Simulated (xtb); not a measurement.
C₄H₁₂AlN₂ (SMILES C[N](C)[Al+][N](C)C), charge +1, singlet, at a GFN2-xTB geometry (such geometries of metal compounds can be far from the true shape). Base run: GFN0-xTB in xtb 6.7.1.

xtb was given this input:
```
$ xtb mol.xyz --gfn 0 --chrg 1 --json

# file mol.xyz
19

Al    -0.06046963    -0.00729194    -0.02064493
N     -0.42738212     1.74213039     0.02365389
C      0.03003069     2.63700887    -1.05320697
C     -0.55729059     2.44691044     1.31084648
H     -0.68748854     3.45560967    -1.14359604
H      1.01550207     3.06681245    -0.85678510
H      0.06063577     2.09211978    -1.99990392
H      0.38821105     2.87012795     1.65879777
H     -1.27014192     3.26435816     1.18159569
H     -0.94218344     1.76230588     2.07072949
N      0.05743241    -1.78674209    -0.14995835
C     -0.05045579    -2.63947191     1.04623364
C      0.88496148    -2.40739708    -1.19897642
H     -0.48166570    -3.59659629     0.74443531
H      0.91678951    -2.83380021     1.51648842
H     -0.71462681    -2.17098361     1.77662496
H      1.91157297    -2.59280034    -0.87362893
H      0.43363163    -3.36523172    -1.46718851
H      0.90204179    -1.76714651    -2.08443425
```

Variants of this job, named by their change:

```
change        ΔE vs base (mEh)  HOMO-LUMO gap (eV)
------------  ----------------  ------------------
base                     0.000                2.15
acc = 1000               0.000                2.15
etemp = 1000             0.000                2.15
acc = 30                 0.000                2.15
```
